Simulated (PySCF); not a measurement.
Assigning NMR signals

Bonds (- single, = double, # triple, : aromatic): C1-S2, S2=O3, S2=O4, S2-C5, C5-Si6, C5-Si7, C5-Si8. C1 carries H9, H10, H11; Si6 carries H12, H13, H14; Si7 carries H15, H16, H17; Si8 carries H18, H19, H20.

- shielding tensors at PBE0/pcSseg-1 (GIAO)
- structure optimised with PBE0-D3(BJ)/def2-SVP
- program: PySCF
- non-relativistic, no solvent, equivalent nuclei averaged, a single conformation

Shifts are taken against calculated references (same method and geometry level): 13C (σref 184.41), 1H (σref 31.27) vs TMS.

Question: Assign these signals to the numbered atoms. 13C{1H} NMR (computed): δ 43.3 (CH3), 28.9 (C).

Answer: 
43.3 → C1, methyl carbon bonded to S
28.9 → C5, fully substituted sp3 carbon bonded to S and 3 Si

Question: Assign these signals to the numbered atoms. 1H NMR (300 MHz, computed): δ 4.08 (s, 9H), 2.76 (s, 3H).

Answer: 
| δ (ppm) | atoms | environment | reason |
| --- | --- | --- | --- |
| 4.08 | H12/H13/H14/H15/H16/H17/H18/H19/H20 | hydrogen on a silicon bonded to C | – |
| 2.76 | H9/H10/H11 | hydrogen on a methyl carbon bonded to S | – |

Shifts are as computed. Against solution values, carbons near 30 ppm lie about +2 ppm off and those near 130 ppm about +5 ppm. Of 1309 compounds with measured shifts, 239 miss one by over three times the rms of a fit or turn the order of signals round; such compounds aren't used in these exercises. No couplings were computed; multiplicities are counted from neighbouring protons, with m where these are inequivalent, close in shift, in a saturated or five-membered ring or joined by F or P, and br s for small geminal =CH2 splittings.

The PBE0/pcSseg-1 NMR shielding run behind this (20 atoms in its input) needed 93 s (wall time) on one thread of Arm Neoverse N1, with a peak memory of 1.1 GiB. The host was shared with other jobs.
